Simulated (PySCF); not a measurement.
Electrostatic solvation of a mixed set.

Level: PBE0/pcSseg-1 in PySCF, non-relativistic, each on one gas-phase PBE0-D3(BJ)/def2-SVP geometry that isn't relaxed in the solvent. The solvent is an IEF-PCM continuum (Bondi radii, 1.10 Å for H, scaled by 1.2). Only the electrostatic response of the medium enters.

Question: Order them by E(solvent) − E(gas) in tetrahydrofuran (ε = 7.426), most negative first (kcal/mol).
A. `O=[P@@H]1C=Cc2ccccc21`
B. `[H]/N=C/[SiH3]`
C. `[CH3][Zn][CH3]`

Answer: A (-8.7), C (-5.1), B (-3.3).

| SMILES | charge | ΔE (kcal/mol) | polarisation term (kcal/mol) | HOMO shift (eV) | dipole gas (D) | dipole solvent (D) | atoms |
| --- | --- | --- | --- | --- | --- | --- | --- |
| O=[P@@H]1C=Cc2ccccc21 | 0 | -8.7 | -10.0 | +0.13 | 4.67 | 5.84 | 17 |
| [CH3][Zn][CH3] | 0 | -5.1 | -5.9 | +0.30 | 0.01 | 0.01 | 9 |
| [H]/N=C/[SiH3] | 0 | -3.3 | -3.8 | +0.01 | 1.84 | 2.33 | 8 |

The polarisation term is half the interaction of the solute with the induced surface charges.

Cost: 6 timed runs behind this (PBE0/pcSseg-1 NMR shielding; inputs of 8 to 17 atoms) needed 5.8 to 69 s of wall time each (median 8.9 s), on one thread of Arm Neoverse N1 or Arm Neoverse V1. The hosts were shared with other jobs.
